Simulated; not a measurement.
An input meant for In(NCMe)H3 (C₂H₆InN) (charge 0, singlet).

```yaml
crystal:
  periodic: [false, false, false]
  atoms:
    - {symbol: In, position_ang: [0.000521, 0.005050, -2.691257]}
    - {symbol: N, position_ang: [-0.009236, 0.000206, -0.254404]}
    - {symbol: C, position_ang: [-0.004856, -0.001568, 0.911909]}
    - {symbol: C, position_ang: [0.000935, -0.004391, 2.363918]}
    - {symbol: H, position_ang: [-1.037335, -0.038935, 2.749527]}
    - {symbol: H, position_ang: [0.493228, 0.912274, 2.745088]}
    - {symbol: H, position_ang: [0.551744, -0.888800, 2.741217]}
    - {symbol: H, position_ang: [1.745531, 0.006692, -2.844170]}
    - {symbol: H, position_ang: [-0.871415, 1.515031, -2.857773]}
    - {symbol: H, position_ang: [-0.869118, -1.505548, -2.864054]}
basis:
  gaussian: {orbitals: def2-mTZVP}
hamiltonian: {xc: {name: HF}}
correlation: {method: mp2, frozen_orbitals: {In: 9}}
accuracy: high
output: {forces: true}
```

```sh
$ dft run in.yaml --threads 4 --pin off --events-out ev --progress --plain --max-ram 3916MiB
```

Output, abridged:

```
Functional definition: HF
Error: "frozen_orbitals" has no count for N
```

**Question.** What is wrong with this run?

**Answer.** Frozen orbitals are typed for one element alone, and the program wants a count for each (the count typed has to fit that element's core, too). The program refused the input.

The calculation behind this (10 atoms in its input) lasted 0.05 s of wall time on 4 threads of Arm Neoverse V1. The host was shared, and the program was a development build.
